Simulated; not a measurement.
Reactions of C2H5BO2 (`COBC=O`).

Isolated molecules relaxed with PBE0-D4/def2-TZVP; ΔE leaves out vibrations. CCSD(T)/CBS is the MP2 limit (def2-TZVPP, def2-QZVPP) plus CCSD(T) − MP2 in def2-TZVPP, frozen cores. This one scheme is used for every species, atoms too. Functionals use def2-TZVPP. No spin–orbit coupling; open shells (•) take unrestricted orbitals. Spin–orbit coupling would lower the free atoms: a little for B, C, O. For Ge outer-core shells are correlated without core-valence functions, so the limit isn't a true one: a few kJ/mol of doubt a bond, and 10 to 20 or more in all where bonds break to atoms. Scalar relativity is left out up to krypton. Each species was taken in one conformer, which may not be the lowest. Close contacts that the SMILES don't draw, and that count in the energies: O···B 1.73 Å in `BC(=O)CO`; B···O 1.95 Å in `O=CB[SiH2]F`.

| reaction | ωB97M-V (kcal/mol) | r2SCAN-D4 (kcal/mol) |
| --- | --- | --- |
| `COBC=O` → `CC1OB1O` | -30.8 | -33.0 |
| `COBC=O` → `OC1(O)BC1` | 49.2 | 47.7 |
| `COBC=O` + `FCS` → `COBCS` + `O=CF` | -25.4 | -27.3 |
| `COBC=O` + HCl → `O=CBCl` + CH₃OH | 15.2 | 14.1 |
| `COBC=O` → `BC(=O)CO` | 31.0 | 29.9 |
| `COBC=O` + `FCO[SiH3]` → `O=CBO[SiH3]` + `COCF` | -3.2 | -3.0 |
| `COBC=O` + `O=C[SiH2]F` → `O=CB[SiH2]F` + `COC=O` | 22.5 | 16.4 |
| `COBC=O` + `C[CH](Cl)[GeH3]` → `O=C[BH][GeH3]` + `COC(C)Cl` | 41.7 | 36.6 |
| `COBC=O` + `[CH3][Ge]([OH])([OH])[F]` → `O=CBF` + `C[O][Ge]([CH3])([OH])[OH]` | 12.4 | 13.1 |
| `COBC=O` → B• + 2 C• + 5 H• + 2 O• | 982.4 | 982.9 |

Problem. Give the CCSD(T)/CBS values in the same order. (An estimate is asked.)

Solution. The calculation gave: -30.1, 51.4, -24.5, 15.0, 32.7, -3.0, 23.4, 42.4, 11.8, 976.5 kcal/mol.

Largest T1 diagnostic: 0.019, for `O=CB[SiH2]F`.

Wall times of runs on species here (2 to 14 atoms): PBE0-D4/def2-TZVPP single point (22 runs), 0.2 to 4.4 s each on 2 to 4 threads, plus one NVIDIA H100 GPU for one of the runs; PBE0-D4/def2-TZVP vibrational analysis (19 runs), 1.5 s to 3.3 min each on 2 to 4 threads. They ran on various AMD EPYC, Arm Neoverse and Intel Xeon processors (where recorded). Some hosts and some GPUs were shared, so the times are rough. The program was a development build.
